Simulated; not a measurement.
`[SiH3]C[Te][SiH3]` and `[SiH3]CO[SiH3]` differ in one element.

PBE0-D4/def2-TZVP geometries, multiplicity 1. Each molecule was computed in one conformer, which needn't be the lowest.

Elements past krypton have def2 core potentials.  Spin–orbit coupling is left out; it splits and shifts lone-pair levels of the heavy atoms by tenths of an eV.

| property | `[SiH3]C[Te][SiH3]` |
| --- | --- |
| HOMO–LUMO gap (B3LYP/def2-TZVPP) / eV | 4.82 |
| HOMO–LUMO gap (PBE0/def2-TZVPP) / eV | 5.23 |
| HOMO energy (PBE/def2-TZVPP) / eV | -5.21 |
| HOMO energy (PBE0/def2-TZVPP) / eV | -6.21 |
| HOMO energy (B3LYP/def2-TZVPP) / eV | -5.99 |
| HOMO–LUMO gap (ωB97M-V/def2-TZVPP) / eV | 9.05 |

Q: Give the same properties after the change, and the shifts. (Estimate.)

A: the program gave:
```tsv
property	`[SiH3]CO[SiH3]`	shift
HOMO–LUMO gap (B3LYP/def2-TZVPP) / eV	7.95	3.13
HOMO–LUMO gap (PBE0/def2-TZVPP) / eV	8.38	3.15
HOMO energy (PBE/def2-TZVPP) / eV	-6.84	-1.63
HOMO energy (PBE0/def2-TZVPP) / eV	-8.34	-2.13
HOMO energy (B3LYP/def2-TZVPP) / eV	-8.12	-2.13
HOMO–LUMO gap (ωB97M-V/def2-TZVPP) / eV	12.36	3.31
```

With PBE0 the HOMO falls by 2.13 eV and the LUMO rises by 1.02 eV, so the gap widens by about 3.15 eV. PBE moves the HOMO by -1.63 eV and ωB97M-V by -2.39 eV.

Positive LUMOs are unbound, so they and the gaps depend on the basis.

B3LYP here is the variant with VWN-RPA as its local correlation; programs differ in this.

Wall-clock times of runs on species here (12 atoms): PBE0-D4/def2-TZVPP single point (2 runs), 2.5 to 3.7 s each; B97M-V/def2-TZVPP single point (2 runs), 8 s each; wB97M-V/def2-TZVPP single point (2 runs), 10 to 13 s each; PBE0-D4/def2-TZVP relaxation (2 runs), 16 to 80 s each; PBE0-D4/def2-TZVP vibrational analysis (2 runs), 1.8 to 3 min each. They ran on 4 threads of AMD EPYC 7B13 or Arm Neoverse V2. The hosts were shared, and the program was a development build.
